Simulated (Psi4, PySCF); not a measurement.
CH9N3Si, singlet, at a GFN2-xTB geometry, atoms displaced at random by about 0.03 Å a coordinate. Base run: TPSS/6-31G, gradient (PySCF).

Here is a job for PySCF.
```python
from pyscf import gto, scf, dft

mol = gto.M(
    atom='''
C     1.80702411   -0.48357465    0.41578996
Si   -0.02455651    0.03887414   -0.01587123
N    -0.85990386   -0.17707537    1.51755358
N    -0.27669166    1.58492515   -0.66231877
N    -0.61351596   -1.02822717   -1.23272152
H     1.85018542   -1.41551761    0.89541846
H     2.41228582   -0.46077365   -0.52736577
H     2.24859115    0.26941949    1.02925631
H    -0.51870119    0.18718175    2.25353090
H    -1.90090089    0.07702325    1.48719027
H     0.01376921    2.34939520   -0.16654472
H     0.00331458    1.71741031   -1.65183929
H    -0.58846699   -2.02102484   -1.13033159
H    -1.47932108   -0.82241424   -1.68471508
''',
    basis='6-31g',
    verbose=4,
)

mf = dft.RKS(mol)
mf.xc = 'tpss'
mf.kernel()
g = mf.nuc_grad_method()
grad = g.kernel()
```

Programs used: Psi4, PySCF; a row that names a program was run with it.

The coordinate followed is x of atom 8.

Variants of this job, named by their change:

```tsv
change	dE/dx (Eh/bohr)	net force (Eh/bohr)
base	-0.009319	0.000025
density fitting = on; auxbasis_response = off	-0.009329	0.001119
finite difference step (bohr) = 0.05; conv_tol = 1e-11	-0.009292	-
grids.level = 0; grid_response = off	-0.009995	0.005617
code = psi4	-0.009317	0.000047
grids.level = 5; grid_response = off	-0.009320	0.000003
grids.level = 0; grid_response = on	-0.009644	0.000000
finite difference step (bohr) = 0.2; conv_tol = 1e-11	-0.008873	-
grids.level = 5; grid_response = on	-0.009320	0.000000
grids.level = 1; grid_response = on	-0.009350	0.000000
grids.level = 1; grid_response = off	-0.009305	0.000401
conv_tol = 1e-4	-0.009325	0.000025
```

The net force is zero for an exact gradient.
